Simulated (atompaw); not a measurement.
Cutoff test, copper, PAW (atompaw)

atompaw 4.2.0.5 input, output lines left out:

```
Cu 29
GGA-PBESOL scalarrelativistic loggrid 1500 logderivrange -2 5 176
4 4 3 0 0 0
4 0 1
4 1 0
0 0 0
c
c
c
v
c
c
v
v
2
3.00 2.55 3.00 2.55
y
0.15
n
y
1.2
n
y
4
n
custom rrkj gramschmidtortho sinc
3 0 ultrasoft
3.00
3.00
3.00
3.00
1.25
1.25
```

The pseudo-atom Hamiltonian at the reference potential is diagonalised in spherical Bessel functions j_l(qr) that vanish at 20 bohr, with q² up to the cutoff. All-electron valence levels (Ry): 4s -0.3387, 4p -0.0468, 3d -0.3719.

**Question.** How do the lowest levels (Ry) of each channel move with the cutoff, and are there ghosts?

**Answer.**

| cutoff (Ry) | s #1 | s #2 | p #1 | p #2 | d #1 | f #1 | Σ f·Δε (mRy) |
| --- | --- | --- | --- | --- | --- | --- | --- |
| 8 | -0.3387 | 0.0101 | -0.0466 | 0.0558 | 0.0642 | 0.1124 | 4360.3 |
| 18 | -0.3387 | 0.0101 | -0.0466 | 0.0557 | 0.0621 | 0.1124 | 4339.6 |
| 35 | -0.3387 | 0.0101 | -0.0466 | 0.0557 | -0.2578 | 0.1124 | 1140.4 |
| 60 | -0.3387 | 0.0101 | -0.0466 | 0.0557 | -0.3683 | 0.1124 | 35.4 |
| 100 | -0.3387 | 0.0101 | -0.0466 | 0.0557 | -0.3715 | 0.1124 | 3.9 |
| 160 | -0.3387 | 0.0101 | -0.0466 | 0.0557 | -0.3718 | 0.1124 | 0.4 |
| 400 | -0.3387 | 0.0101 | -0.0466 | 0.0557 | -0.3719 | 0.1124 | 0.0 |

Result: no extra level below or beside the all-electron valence levels (s, p, d, f tested); 10 mRy is reached at 80 Ry and 1 mRy at 120 Ry.

The atompaw run behind this took 4.7 s (wall time) on one thread (processor not recorded).
